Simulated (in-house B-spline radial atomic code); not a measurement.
Radial electron density of Sg2+, [Rn] 5f14 6d2 7s1 9p1. Method: Dirac-Hartree-Fock, average of configuration, Fermi nucleus of rms radius 5.96664 fm. Calculated with an all-electron radial atomic-structure program (B-spline basis).

Columns: r (bohr), 4πr²n(r) (electrons per bohr), bar.

```
0.000189    6.219 #
0.000245    9.029 ##
0.000318    12.89 ###
0.000413    18.14 ####
0.000537    25.19 #####
0.000697    34.44 #######
0.000905    46.42 ##########
 0.00118    61.85 #############
 0.00153    80.31 #################
 0.00198    101.7 #####################
 0.00257    125.3 ##########################
 0.00334    148.8 ###############################
 0.00434    168.6 ###################################
 0.00564    180.3 #####################################
 0.00732    180.8 #####################################
 0.00951    170.9 ###################################
  0.0124      158 #################################
   0.016    155.8 ################################
  0.0208    172.9 ####################################
  0.0271    200.9 ##########################################
  0.0351      212 ############################################
  0.0456    192.5 ########################################
  0.0593    174.1 ####################################
   0.077    194.2 ########################################
  0.0999    212.9 ############################################
    0.13    174.6 ####################################
   0.169    143.1 ##############################
   0.219    162.3 ##################################
   0.284    139.2 #############################
   0.369    78.04 ################
   0.479    62.14 #############
   0.623     59.5 ############
   0.809    40.98 ########
    1.05    24.23 #####
    1.36    12.96 ###
    1.77    5.626 #
     2.3    2.237 
    2.99   0.8187 
    3.88   0.1924 
    5.04  0.06905 
    6.54  0.04353 
     8.5  0.01501 
      11   0.1324 
    14.3  0.09132 
    18.6  0.01129 
    24.2 0.0002222 
    31.4 5.157e-07 
    40.8 7.673e-11
```

On this grid the curve has 5 maxima, near 0.00732, 0.0351, 0.0999, 0.219, 11 bohr.

The 6d5/2 radial function P(r) = rR(r), positive near the nucleus, with its small component Q(r) (sign convention: Q ≈ (P' + κP/r)/2c):

| r (bohr) | P | Q |
| --- | --- | --- |
| 0.00564 | 0.001236 | -0.0001602 |
| 0.00951 | 0.004917 | -0.0006347 |
| 0.016 | 0.01776 | -0.002287 |
| 0.0271 | 0.05572 | -0.007206 |
| 0.0456 | 0.1311 | -0.01746 |
| 0.077 | 0.1797 | -0.02762 |
| 0.13 | 0.002453 | -0.0169 |
| 0.219 | -0.2485 | 0.0117 |
| 0.369 | 0.1066 | 0.007982 |
| 0.623 | 0.3315 | -0.009861 |
| 1.05 | -0.4087 | -0.001099 |
| 1.77 | -0.8008 | 0.005298 |
| 2.99 | -0.4074 | 0.002696 |
| 5.04 | -0.05315 | 0.0003329 |

Cost: the calculation behind this took 1.7 s on one thread (processor not recorded).
